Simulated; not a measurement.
The numbers below are computed, except where a source is named.
All-electron atom: Es86+ in [Ne] 3s2 3p1.

Level of theory: scalar-relativistic Kohn-Sham, r2SCAN, spin-unpolarised, spherical densities, finite nucleus; meta-GGA in the generalised Kohn-Sham scheme; Fermi nuclear charge, rms radius 5.85 fm (estimated from 0.836 A^(1/3) + 0.57 fm) (a radial shooting solver on a logarithmic mesh with Libxc functionals).

Energy parts (eV):
part                       energy
total                  -627313.36
kinetic                 813796.31
electron-nucleus      -1475790.33
Hartree                  40757.88
exchange-correlation     -6077.22

Orbitals (lengths in bohr, moments of r in powers of bohr; r(max) is where P^2 peaks; r(90%) holds 90 % of the orbital's charge):
| orbital | occ. | eigenvalue (eV) | r(max) | r(90%) | <1/r> |
|---|---|---|---|---|---|
| 1s | 2 | -148017.9 | 0.007061 | 0.0228 | 140.9 |
| 2s | 2 | -35295.77 | 0.04273 | 0.0792 | 33.65 |
| 2p | 6 | -30153.25 | 0.03725 | 0.0785 | 26.88 |
| 3s | 2 | -14264.35 | 0.1172 | 0.181 | 13.21 |
| 3p | 1 | -12784.79 | 0.1198 | 0.188 | 11.32 |
| 3d | 0 | -11890.10 | 0.09609 | 0.172 | 10.42 |
| 4s | 0 | -7524.991 | 0.2344 | 0.329 | 6.909 |
| 4p | 0 | -6928.555 | 0.2446 | 0.344 | 6.137 |
| 4f | 0 | -6407.215 | 0.1780 | 0.293 | 5.602 |

The highest occupied level is 3p at -12784.8 eV. The density falls to 0.001 e/bohr^3 at r = 0.39 bohr. The electron density at the nucleus is 1.251e+07 e/bohr^3 (large components only). For comparison, the ionisation energy in NIST's Atomic Spectra Database is 14030 eV (theoretical). In exact Kohn-Sham theory the highest level is minus the ionisation energy, but local and semilocal functionals leave it too shallow, through self-interaction and a potential that decays too fast; potentials with the right tail come closer.

Beside tabulated values, note that spin-unpolarised runs miss the spin-polarisation part of the exchange energy of open shells, and scalar-relativistic runs lack spin-orbit coupling.

Time and hardware: the run behind this took 0.08 s of wall time on one thread (processor not recorded).
